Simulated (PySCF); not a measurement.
## From a computed spectrum to the compound

A species of 7 atoms with charge 0 has these harmonic modes (PBE0, small Gaussian bases with core potentials, PySCF 2.14.0):

```tsv
cm⁻¹	km/mol	symmetry
16	3.9	a1
60	0.0	a2
61	1.8	b2
64	28.2	b1
82	19.1	a1
230	27.4	a1
244	207.1	b2
517	1.1	b2
517	16.4	a1
519	0.0	a2
520	17.7	b1
934	13.4	b2
934	0.5	a1
2101	3294.3	b2
2127	448.6	a1
```

(1) Which species is it, and in which structure?

Results:

(1) Nd(NCS)2 (singlet in the valence; each metal's 4f electrons, 4 of them, lie in its core potential, out of spins and levels):
```xyz
7

Nd    0.0000    0.0000   -0.8019
N     2.1552    0.0000    0.2244
C     3.2393    0.0000    0.7361
S     4.6850    0.0000    1.4051
N    -2.1552    0.0000    0.2244
C    -3.2393    0.0000    0.7361
S    -4.6850    0.0000    1.4051
```
Ideal gas at 298.15 K and 1 bar: S = 447.2 J/(mol K), Cp = 113.6 J/(mol K), H − H(0 K) = 25.8 kJ/mol (rigid rotor, harmonic modes, spin degeneracy alone, that of the 4f electrons in the core included; the modes under 60 cm⁻¹ make these uncertain). An lcecp potential fixes the number of 4f electrons, so in runs with it no electron can move into or out of that shell; real Nd(II) is rare or takes another configuration.
 The answer isn't unique; the calculation gave this one.

Time and hardware: the PySCF run behind this (7 atoms in its input) needed 2.1 min of wall time on 2 threads of Arm Neoverse V1. The host was shared, so the time is rough.
